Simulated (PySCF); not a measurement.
**Structure elucidation problem**

An unknown has the formula C3H10O2Si3. Its calculated NMR data are:

$^{1}$H NMR (300 MHz, computed): δ 12.43 (t, 1H), 5.95 (q, 1H), 4.91 (d, 2H), 4.35 (s, 3H), 4.32 (d, 3H).

$^{13}$C{$^{1}$H} NMR (computed): δ 249.0 (CH), 172.2 (C), 127.7 (CH).

PySCF calculation with coordinates at the GFN2-xTB level and shielding tensors at PBE0/pcSseg-1 (GIAO); averaged over atoms made equivalent by symmetry, fast rotation or ring inversion, no relativistic terms, single conformer, isolated molecule.

Chemical shifts δ = σref − σ; $^{1}$H (σ = 31.72 ppm) and $^{13}$C (σ = 186.93 ppm) vs TMS, all at this level.

Which candidate is it?
A. COC1=CO[SiH2][SiH2][SiH2]1
B. C=C1C[SiH2]O[SiH2][Si@H]1O
C. C#CC[SiH2]O[SiH2]O[SiH3]
D. O=C[SiH2]C([SiH3])([SiH3])C=O
E. O=C[SiH2]O/C([SiH3])=C\[SiH3]

## Answers

E. 

Rings plus π bonds: 2 (no ring in the answer). 3 carbon signals for 3 carbons: no two carbons are equivalent. Carbon types of the structure: 1 × C, 2 × CH, leaving 8 H on heteroatoms. δC 249.0: carbonyl carbon. δC 172.2: alkene carbon bearing oxygen; an sp2 carbon further deshielded by the attached heteroatom. δC 127.7: β carbon of an enol-ether or enamine type C=C. δH 12.43: hydrogen on a carbonyl carbon. δH 5.95: hydrogen on a β carbon of an enol-ether or enamine type C=C; olefinic region.

The others: C#CC[SiH2]O[SiH2]O[SiH3] has carbons computed at 81.4, 74.0, 7.7, with a different DEPT pattern; COC1=CO[SiH2][SiH2][SiH2]1 has carbons computed at 148.4, 141.1, 56.3, with a different DEPT pattern; O=C[SiH2]C([SiH3])([SiH3])C=O would give 4 signals for carbon-bound and other non-exchanging H, not 5; C=C1C[SiH2]O[SiH2][Si@H]1O would give 9 signals for carbon-bound and other non-exchanging H, not 5.

Shifts are as computed. Against solution values, carbons near 30 ppm lie about +3 ppm off and those near 130 ppm about +5 ppm. Of 1309 compounds with measured shifts, 239 miss one by over three times the rms of a fit or turn the order of signals round; such compounds aren't used in these exercises. Multiplicities follow the n + 1 count of equivalent neighbours, as no J values were calculated; m marks all less simple cases, F and P coupling included.

Timing: 5 timed runs behind this (PBE0/pcSseg-1 NMR shielding; inputs of 18 atoms) took 73 to 87 s of wall time each (median 75 s), on one thread of Arm Neoverse N1. The hosts were shared, so the times are rough.
